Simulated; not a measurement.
Geometry optimisation, RHF/6-31G*.

Input:

```yaml
crystal:
  periodic: [false, false, false]
  atoms:
    - { symbol: B, position_ang: [0.108094, 0.495025, -0.291866] }
    - { symbol: F, position_ang: [-0.19159, -0.248547, 2.102655] }
    - { symbol: O, position_ang: [1.318727, 0.039055, -0.656473] }
    - { symbol: H, position_ang: [1.312539, -0.845319, -0.993417] }
    - { symbol: H, position_ang: [-0.856965, -0.166446, -0.494877] }
    - { symbol: P, position_ang: [-0.049905, 2.314251, 0.353928] }
    - { symbol: H, position_ang: [0.592521, 2.185218, 1.601249] }
    - { symbol: H, position_ang: [1.095329, 2.834376, -0.272962] }
    - { symbol: H, position_ang: [0.10215, 0.587688, 2.336563] }
basis:
  gaussian: { orbitals: "6-31G*" }
hamiltonian:
  xc: hf
relax:
  f_tol: 0.03
  max_steps: 50
```

Launched with:

```bash
$ dft run input.yaml --threads 1 --pin off --max-ram 2048MiB --backend cpu --events-out ev --progress --plain --runs-dir out
```

Q: Where does it end, and by what steps?

A: It did not converge within its limit. After 49 steps the energy has fallen by 0.537 eV; H7 moved furthest, 2.29 Å.

```tsv
step	energy less start (eV)	largest force component (eV/Å)	accepted
0	0.0000	1.017	yes
2	-0.1131	1.327	yes
4	-0.1575	0.350	yes
6	-0.1955	0.559	yes
8	-0.2553	0.496	yes
10	-0.3163	0.452	yes
12	-0.3448	0.347	yes
14	-0.3508	0.384	yes
16	-0.3562	0.590	no
18	-0.3594	0.589	no
20	-0.3649	0.112	yes
22	-0.3712	0.209	yes
24	-0.3749	0.367	yes
26	-0.3872	0.553	yes
28	-0.3994	0.305	yes
30	-0.4243	0.492	yes
32	-0.4508	0.264	yes
34	-0.4674	0.452	yes
36	-0.4872	0.340	yes
38	-0.5061	0.418	yes
40	-0.5197	0.180	yes
42	-0.5304	0.113	yes
44	-0.5328	0.060	yes
46	-0.5335	0.303	no
48	-0.5362	0.056	yes
49	-0.5371	0.106	yes
```

```xyz
9
Properties=species:S:1:pos:R:3
B 0.042 0.731 -0.535
F 1.598 -0.111 2.623
O 0.578 -0.360 0.076
H 0.378 -1.182 -0.352
H -0.616 0.583 -1.519
P 0.471 2.497 0.115
H -0.805 3.070 0.011
H 0.476 2.266 1.496
H 1.308 -0.298 1.770
```

Run time: 66 s on 1 thread of Arm Neoverse V2, with other jobs on the host, peak memory 0.15 GiB.
